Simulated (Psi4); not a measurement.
The Psi4 input:
```
memory 2 GB

molecule mol {
0 1
C    -0.057749    0.657503    0.006238
O    -0.034981   -0.748578   -0.007589
H    -1.106104    0.950101    0.004072
H     0.880174   -1.047950   -0.006134
H     0.421826    1.061888    0.904334
H     0.430444    1.079565   -0.878988
}

set {
  basis 6-31g*
  reference rks
}

energy('cam-b3lyp')
print_variables()
```

Task: Estimate the nuclear repulsion energy that CAM-B3LYP/6-31G* in Psi4 1.11 returns for this input.

Result: 40.5175 Eh

Task: Predict the number of basis functions from CAM-B3LYP/6-31G*.

Result: 38

Task: What dipole moment does CAM-B3LYP/6-31G* give?

Result: 1.71 D

Task: What total energy does CAM-B3LYP/6-31G* give?

Result: -3147.2645 eV
